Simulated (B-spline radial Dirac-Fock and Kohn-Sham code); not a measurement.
Model: multi-electron Dirac-Fock with separately optimised hole states, Breit and Lamb-shift corrections added in first order. Program: a radial finite-basis atomic code. Free atoms and ions in their tabulated ground configurations, energies from the vacuum level.

Q: Order these levels by binding energy, lowest first.
A. Dy⁵⁺ 5p
B. Cm²⁺ 5d3/2
C. Zr⁶⁺ 4p
D. Lu⁵⁺ 5p3/2
E. I⁵⁺ 4d5/2
F. Mn³⁺ 3s

A: A (90.77 eV), D (97.07 eV), C (113.9 eV), E (117.8 eV), F (139.5 eV), B (147.7 eV).

Values without a named source are computed, but for edge energies of neutral atoms, which are taken from tables.
